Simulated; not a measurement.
Values are calculated unless marked as measured or tabulated.
All-electron atom: Ni in [Ar] 3d8 4s1 4d1 (not the ground configuration). Level of theory: scalar-relativistic Kohn-Sham, PBE, spin-polarised, spherical densities, finite nucleus; open shells are filled with parallel spins first; Fermi nuclear charge, rms radius 3.7757 fm (a radial shooting solver on a logarithmic mesh with Libxc functionals).

Normalised radial functions P(r) = r R(r), r in bohr:

```
   r/bohr * 3s down, o 3p down (the largest magnitude, 1.3, reaches the edge; | marks zero, & curves that meet)
  0.00846                             o    *
 0.009849                             o    *
  0.01147                             |o    *
  0.01346                             |o     *
  0.01566                             |o     *
  0.01824                             |o      *
   0.0214                             | o     *
  0.02491                             | o     *
  0.02924                             |  o    *
  0.03403                             |   o   *
  0.03962                             |    o *
   0.0465                             |     &
  0.05413                             |   *  o
  0.06301                             | *     o
  0.07395                            *|         o
  0.08609                         *   |          o
   0.1002                      *      |           o
   0.1176                  *          |            o
   0.1369                *            |            o
   0.1607               *             |           o
    0.187               *             |         o
   0.2178                 *           |      o
   0.2555                      *      | o
   0.2975                          o  *
   0.3463                   o         |      *
   0.4064             o               |              *
   0.4731        o                    |                    *
   0.5552     o                       |                         *
   0.6464    o                        |                          *
   0.7525     o                       |                        *
    0.883        o                    |                     *
    1.028            o                |                *
    1.197                o            |           *
    1.404                    o        |      *
    1.635                       o     |   *
    1.903                          o  | *
    2.234                           o |*
      2.6                            o*
    3.051                             &
    3.552                             &
    4.136                             &
    4.853                             &
     5.65                             &
    6.577                             &
    7.718                             &
    8.985                             &
    10.46                             &
    12.28                             &
    14.29                             &
    16.77                             &
    19.52                             &
    22.73                             &
    26.67                             &
    31.05                             &
```

3s down: eigenvalue -115.46 eV, 2 radial nodes at r = 0.0703, 0.300 bohr, <r> = 0.741 bohr, 90 % of the charge inside 1.11 bohr. 3p down: eigenvalue -75.814 eV, 1 radial node at r = 0.271 bohr, <r> = 0.780 bohr, 90 % of the charge inside 1.20 bohr.

Time and hardware: the calculation behind this took 0.28 s of wall time on one thread of Intel Xeon Platinum 8488C. The host was shared with other jobs.
